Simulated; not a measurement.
Reactions of CH4FNZn (`N[CH2][Zn][F]`).

Gas-phase electronic energies from the program, PBE0-D4/def2-TZVP geometries. CCSD(T)/CBS is the MP2 limit (def2-TZVPP, def2-QZVPP) plus CCSD(T) − MP2 in def2-TZVPP, frozen cores. This one scheme is used for every species. For Se outer-core shells are correlated without core-valence functions, which leaves a few kJ/mol of doubt a bond. Scalar relativity is left out up to krypton. One conformer a species, not always the lowest.

Question: Order these by ΔE at CCSD(T)/CBS, lowest first. (Estimate.)
A. `N[CH2][Zn][F]` + CH₄ → `C[CH2][Zn][F]` + NH₃
B. `N[CH2][Zn][F]` + CH₃OH → `O[CH2][Zn][F]` + CH₃NH₂
C. `N[CH2][Zn][F]` + `C[SeH]` → `[F][Zn][CH2][SeH]` + CH₃NH₂
D. `N[CH2][Zn][F]` + `[AlH2][SH]` → `NC[S][AlH2]` + `[F][ZnH]`

Answer: A (-0.42 eV), C (-0.17 eV), B (+0.08 eV), D (+0.23 eV).

Largest T1 diagnostic: 0.018, for `[F][ZnH]`.

Wall-clock times of runs on species here: CCSD(T)/def2-QZVPP single point (4 runs), 4.8 to 87 s each. They ran on 2 threads of AMD EPYC 7R13 (where recorded). Some shared hosts; development build.
